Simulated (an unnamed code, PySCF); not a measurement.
Energy difference R1 + R2 → P1, each structure at its B3LYP-D3(BJ)/def2-TZVP stationary point, reached from a drawn start; harmonic modes at that level show minima.
R1: H2O (SMILES O), charge 0, multiplicity 1.
R2, CH3O (SMILES C[O]) (charge 0, multiplicity 2):
```json
[
 {"atom": "C", "x (Å)": "-0.0385", "y (Å)": "-0.0395", "z (Å)": "0.0000"},
 {"atom": "O", "x (Å)": "-0.0290", "y (Å)": "1.3230", "z (Å)": "0.0000"},
 {"atom": "H", "x (Å)": "1.0283", "y (Å)": "-0.3400", "z (Å)": "0.0000"},
 {"atom": "H", "x (Å)": "-0.4804", "y (Å)": "-0.4718", "z (Å)": "0.9088"},
 {"atom": "H", "x (Å)": "-0.4804", "y (Å)": "-0.4718", "z (Å)": "-0.9088"}
]
```
P1, CH5O2 (SMILES C[O].O) (charge 0, multiplicity 2):
```xyz
8

C     -0.7221    -0.4748    -0.8995
O     -0.7118     0.8452    -0.5496
H      0.2808    -0.9198    -0.8342
H     -1.3047    -0.9898    -0.1099
H     -1.2047    -0.6685    -1.8639
O      1.2928     0.3553     1.4395
H      0.6393     0.8020     0.8787
H      1.7306     1.0505     1.9389
```

P less R. No zero-point or thermal terms; singlets are restricted closed shells; open shells are unrestricted. One arrangement of each flexible species, with no search for the lowest. No counterpoise correction.

Correlated levels freeze the cores.

Programs: unnamed code (Gaussian orbitals); PySCF for the D3/D4 terms. All values are computed, each at the level named.

Total energies in hartree:

```
structure  PBE/def2-TZVPPD  B3LYP-D3(BJ)/def2-TZVPPD  CCSD(T)/aug-cc-pVTZ
---------  ---------------  ------------------------  -------------------
R1              -76.383563                -76.470022           -76.342293
R2             -114.964143               -115.108834          -114.884952
P1             -191.355762               -191.587133          -191.235528
```

**Question.** Work out the reaction energy at each level in kJ/mol (1 hartree = 2625.49964 kJ/mol), and say how far PBE/def2-TZVPPD lies from CCSD(T)/aug-cc-pVTZ.

**Answer.** 
- PBE/def2-TZVPPD: (-191.355762) − (-76.383563) − (-114.964143) = -0.008056 hartree = -21.2 kJ/mol
- B3LYP-D3(BJ)/def2-TZVPPD: (-191.587133) − (-76.470022) − (-115.108834) = -0.008277 hartree = -21.7 kJ/mol
- CCSD(T)/aug-cc-pVTZ: (-191.235528) − (-76.342293) − (-114.884952) = -0.008283 hartree = -21.7 kJ/mol
PBE/def2-TZVPPD less CCSD(T)/aug-cc-pVTZ: 0.5 kJ/mol. CCSD(T)/aug-cc-pVTZ is the level counted from, the highest shown, and no exact or measured value.

The unnamed code is a quantum-chemistry and plane-wave program.
